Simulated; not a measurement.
`F[SiH]([SiH3])O[SiH3]` + H₂ → `F[SiH2][SiH3]` + silanol at 400 K and 1 bar (hydrogenolysis of the Si–O bond).

Program: an electronic-structure code. Geometries: PBE0-D4/def2-TZVP. ΔE: electronic, gas phase. CBS: MP2 limit from def2 TZ/QZ plus the TZ coupled-cluster correction, frozen cores. This one scheme is used for every species. One conformer a species, not always the lowest.

```tsv
species	CCSD(T)/CBS energy (Eh)	H − E (kJ/mol)	S (J/(mol·K))
`F[SiH]([SiH3])O[SiH3]`	-1046.55730	217.5	455.1
H₂	-1.17544	38.0	139.0
`F[SiH2][SiH3]`	-681.00067	143.3	339.5
`O[SiH3]`	-366.69042	120.0	276.4
```

H − E and S are ideal-gas, rigid-rotor, harmonic terms from PBE0-D4/def2-TZVP, for one conformer and one mirror image of each species. The MP2-based limit puts H₂ 0.8 mEh under its directly extrapolated value; such offsets cancel only in part. 1 Eh = 2625.50 kJ/mol, R = 8.31446 J/(mol·K).

Question: By hand: ΔE, ΔH, ΔS and ΔG.

Answer: ΔE = (-681.00067) + (-366.69042) − (-1046.55730) − (-1.17544) = 0.04165 Eh = 109.4 kJ/mol. Δ(H − E) = 143.3 + 120.0 − 217.5 − 38.0 = 7.8, so ΔH = 117.2 kJ/mol. ΔS = 339.5 + 276.4 − 455.1 − 139.0 = 21.8 J/(mol·K). ΔG = 117.2 − 400 × (21.8)/1000 = 108.5 kJ/mol.

Question: By hand: the equilibrium constant, and the temperature at which ΔG would vanish if ΔH and ΔS stayed fixed.

Answer: log₁₀ K = −ΔG/(RT ln 10) = -14.2. ΔG = 0 at ΔH/ΔS = 5376 K, far beyond where these terms or the molecules hold.

ΔH outweighs TΔS. A doubt of 5 kJ/mol in ΔE shifts log₁₀ K by 0.7 here. Other conformers and mirror images would add mixing entropy, several J/(mol·K) or more a flexible species. Modes under 60 cm⁻¹, often nearly free rotors, make the harmonic entropy too high. These are equilibria of isolated gas molecules and say nothing of rates. Largest T1 diagnostic: 0.013 (customary marks: 0.02 for closed shells, 0.045 for open ones).

Wall times of runs on species here (2 to 12 atoms): PBE0-D4/def2-TZVP relaxation (4 runs), 0.15 to 78 s each; PBE0-D4/def2-TZVP vibrational analysis (4 runs), 0.15 s to 3.5 min each. They ran on 2 to 4 threads of Arm Neoverse V1 (where recorded). Some hosts were shared, and the program was a development build.
